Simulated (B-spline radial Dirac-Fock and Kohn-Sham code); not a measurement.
**Elastic scattering of 5 keV electrons by neutral californium**

Method: relativistic (Dirac) partial waves in the static field of the Dirac-Fock atom with Furness-McCarthy exchange, without polarisation or absorption potentials. Computed with a radial atomic solver.

| θ (°) | dσ/dΩ (a₀²/sr) | Sherman function |
| --- | --- | --- |
| 0 | 479 | 0.000 |
| 1 | 380 | 0.000 |
| 2 | 222 | 0.000 |
| 3 | 123 | 0.000 |
| 5 | 45.3 | 0.000 |
| 7 | 19.3 | 0.001 |
| 10 | 6.74 | 0.002 |
| 15 | 2.12 | -0.002 |
| 20 | 0.975 | -0.011 |
| 25 | 0.533 | -0.018 |
| 30 | 0.322 | -0.011 |
| 40 | 0.148 | 0.052 |
| 50 | 0.0786 | 0.086 |
| 60 | 0.0462 | -0.025 |
| 70 | 0.0341 | -0.197 |
| 80 | 0.0325 | -0.175 |
| 90 | 0.0326 | -0.001 |
| 100 | 0.0281 | 0.198 |
| 110 | 0.0183 | 0.391 |
| 120 | 0.00898 | 0.432 |
| 130 | 0.00914 | -0.269 |
| 140 | 0.0256 | -0.340 |
| 150 | 0.0581 | -0.210 |
| 160 | 0.0975 | -0.118 |
| 170 | 0.130 | -0.053 |
| 180 | 0.142 | 0.000 |

Question: What integrated cross sections go with this distribution?

Answer: The total elastic cross section is 5.87 a₀², the first transport cross section 0.529 a₀² and the second, weighted with (3/2) sin²θ, 0.639 a₀². The mean deflection is ⟨1 − cos θ⟩ = 0.0901, and 3.4 % of the collisions scatter beyond 90°.

On this grid of angles the cross section has minima near 80°, 120°.
